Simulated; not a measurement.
**Nudged elastic band run: BrH5Sn**

input.yaml

```yaml
crystal:
  periodic: [false, false, false]
  atoms:
    - { symbol: Sn, position_ang: [0.320234, 0.0, -0.158057] }
    - { symbol: H, position_ang: [0.198637, 0.0, 1.571126] }
    - { symbol: H, position_ang: [1.99036, 0.0, -0.587335] }
    - { symbol: H, position_ang: [-0.445957, 1.4155, -0.77064] }
    - { symbol: H, position_ang: [-0.445957, -1.4155, -0.77064] }
    - { symbol: Br, position_ang: [-3.390463, 0.0, 1.920092] }
    - { symbol: H, position_ang: [-1.978554, 0.0, 2.203552] }
basis:
  gaussian: { orbitals: def2-SVP }
hamiltonian:
  xc: pbe
neb:
  order_check: false
  images: 5
  f_tol: 0.05
  max_iterations: 60
  final_atoms:
    - { symbol: Sn, position_ang: [-0.45997718, -7.99e-05, -0.79759052] }
    - { symbol: H, position_ang: [0.01132017, 0.00030912, 3.64089844] }
    - { symbol: H, position_ang: [0.87626364, -0.00023014, 0.29028495] }
    - { symbol: H, position_ang: [-0.52721899, 1.43095745, -1.75589014] }
    - { symbol: H, position_ang: [-0.52725799, -1.43088354, -1.75623572] }
    - { symbol: Br, position_ang: [-2.54189543, -0.00025923, 0.63497393] }
    - { symbol: H, position_ang: [-0.58293421, 0.00018624, 3.15165705] }
  initial_path:
    images:
      - { positions_ang: [[0.320234, 0.0, -0.158057], [0.198637, 0.0, 1.571126], [1.99036, 0.0, -0.587335], [-0.445957, 1.4155, -0.77064], [-0.445957, -1.4155, -0.77064], [-3.390463, 0.0, 1.920092], [-1.978554, 0.0, 2.203552]] }
      - { positions_ang: [[0.21605488, 0.0, -0.10250157], [0.12387952, 0.0, 1.74686515], [1.87941615, 0.0, -0.57307299], [-0.56479088, 1.41693333, -0.70835557], [-0.56479088, -1.41693333, -0.70835557], [-3.17667143, 0.0, 1.57207913], [-1.66479734, 0.0, 2.18143942]] }
      - { positions_ang: [[0.11187576, 0.0, -0.04694615], [0.04912204, 0.0, 1.92260431], [1.76847229, 0.0, -0.55881097], [-0.68362477, 1.41836667, -0.64607115], [-0.68362477, -1.41836667, -0.64607115], [-2.96287986, 0.0, 1.22406626], [-1.35104069, 0.0, 2.15932684]] }
      - { positions_ang: [[0.00769664, 0.0, 0.00860928], [-0.02563544, 0.0, 2.09834346], [1.65752844, 0.0, -0.54454896], [-0.80245865, 1.4198, -0.58378672], [-0.80245865, -1.4198, -0.58378672], [-2.74908829, 0.0, 0.87605339], [-1.03728403, 0.0, 2.13721427]] }
      - { positions_ang: [[-0.14819464, -2.663e-05, -0.26012399], [-0.0133169, 0.00010304, 2.61252845], [1.39710684, -7.671e-05, -0.26627099], [-0.7107121, 1.42351915, -0.97448786], [-0.7107251, -1.42349451, -0.97460305], [-2.68002401, -8.641e-05, 0.79569357], [-0.88583409, 6.208e-05, 2.47536186]] }
      - { positions_ang: [[-0.30408591, -5.327e-05, -0.52885725], [-0.00099837, 0.00020608, 3.12671345], [1.13668524, -0.00015343, 0.01200698], [-0.61896555, 1.4272383, -1.365189], [-0.61899154, -1.42718903, -1.36541939], [-2.61095972, -0.00017282, 0.71533375], [-0.73438415, 0.00012416, 2.81350945]] }
      - { positions_ang: [[-0.45997718, -7.99e-05, -0.79759052], [0.01132017, 0.00030912, 3.64089844], [0.87626364, -0.00023014, 0.29028495], [-0.52721899, 1.43095745, -1.75589014], [-0.52725799, -1.43088354, -1.75623572], [-2.54189543, -0.00025923, 0.63497393], [-0.58293421, 0.00018624, 3.15165705]] }
```

Launched with:

```bash
$ dft run input.yaml --threads 1 --pin off --max-ram 2048MiB --backend cpu --events-out ev --progress --plain --runs-dir out
```

Output, in part (warnings, iteration lines, the closing report on the highest movable image, with atoms numbered from 0):

```
NEB end point (image 0): max|allowed force component| = 2.574e-2 eV/Å (the criterion of neb.relax_end_points is 1.000e-2)
NEB end point (image 6): max|allowed force component| = 1.334e-3 eV/Å (the criterion of neb.relax_end_points is 1.000e-2)
NEB iter   1: max|band force component| = 4.550e0 eV/Å  barrier→ = 1.9861 eV  barrier← = 2.7083 eV  Δτ_max = 0.2000 Å  (237 SCF iters)
NEB iter   2: max|band force component| = 1.600e0 eV/Å  barrier→ = 1.3947 eV  barrier← = 2.1169 eV  Δτ_max = 0.2000 Å  (146 SCF iters)
NEB iter   3: max|band force component| = 1.159e0 eV/Å  barrier→ = 0.9403 eV  barrier← = 1.6625 eV  Δτ_max = 0.2000 Å  (133 SCF iters)
NEB iter   4: max|band force component| = 1.097e0 eV/Å  barrier→ = 0.8722 eV  barrier← = 1.5944 eV  Δτ_max = 0.2000 Å  (123 SCF iters)
NEB iter   5: max|band force component| = 8.481e-1 eV/Å  barrier→ = 0.9208 eV  barrier← = 1.6430 eV  CI = image 2  Δτ_max = 0.2000 Å  (125 SCF iters)
NEB iter   6: max|band force component| = 3.158e0 eV/Å  barrier→ = 1.2483 eV  barrier← = 1.9705 eV  CI = image 2  Δτ_max = 0.1001 Å  (131 SCF iters)
NEB iter   7: max|band force component| = 1.925e0 eV/Å  barrier→ = 1.1046 eV  barrier← = 1.8268 eV  CI = image 2  Δτ_max = 0.0990 Å  (134 SCF iters)
NEB iter   8: max|band force component| = 4.548e-1 eV/Å  barrier→ = 1.0114 eV  barrier← = 1.7336 eV  CI = image 2  Δτ_max = 0.0585 Å  (123 SCF iters)
NEB iter   9: max|band force component| = 1.636e-1 eV/Å  barrier→ = 1.0141 eV  barrier← = 1.7363 eV  CI = image 2  Δτ_max = 0.0215 Å  (121 SCF iters)
NEB iter  10: max|band force component| = 7.921e-2 eV/Å  barrier→ = 1.0111 eV  barrier← = 1.7333 eV  CI = image 2  Δτ_max = 0.0176 Å  (119 SCF iters)
NEB iter  11: max|band force component| = 2.187e-2 eV/Å  barrier→ = 1.0103 eV  barrier← = 1.7325 eV  CI = image 2  Δτ_max = 0.0000 Å  (234 SCF iters)
Total energy: -75937.55228841 eV, -2790.6535742773 hartree
Atom 0 at    -0.184995    -0.000010    -0.136928 Å, force     0.005474    -0.000002    -0.021453 eV/Å
Atom 1 at    -0.036443     0.000082     1.879613 Å, force     0.012506     0.000005     0.012605 eV/Å
Atom 2 at     1.559336    -0.000057    -0.024873 Å, force    -0.000318    -0.000001    -0.000388 eV/Å
Atom 3 at    -0.687032     1.495071    -0.815456 Å, force     0.001478    -0.002959     0.001385 eV/Å
Atom 4 at    -0.687072    -1.495045    -0.815534 Å, force     0.001477     0.002960     0.001384 eV/Å
Atom 5 at    -2.744931    -0.000081     1.389532 Å, force    -0.015065    -0.000001     0.003397 eV/Å
Atom 6 at    -0.970563     0.000040     1.931744 Å, force    -0.005551    -0.000002     0.003069 eV/Å
Dipole moment:     0.646457     0.000024    -0.356274 e Å
```

It converged. A vibrational analysis at the climbing image gives 2 clearly imaginary modes (883i, 59i cm⁻¹): a point of higher order, so a lower path passes nearby. The orbitals stay closed-shell, which can raise the energy where a bond breaks towards radicals; this wasn't checked here.

Final band (atoms are numbered from 1 in the order of the input):

```csv
image,path coordinate (Å),energy (eV),Sn1–H2 (Å),Br6–H7 (Å),Sn1–Br6 (Å)
0,0.00,0.00,1.73,1.44,4.25
1,0.88,0.13,1.76,1.47,3.57
2,1.75,1.01,2.02,1.86,2.98
3,2.52,0.15,2.49,2.27,2.65
4,3.28,-0.49,3.06,2.56,2.55
5,4.05,-0.70,3.74,2.90,2.53
6,4.81,-0.72,4.46,3.19,2.53
```

Time of the run: 2.3 min on 1 thread of Arm Neoverse V2, on a shared host, peak memory 0.15 GiB.
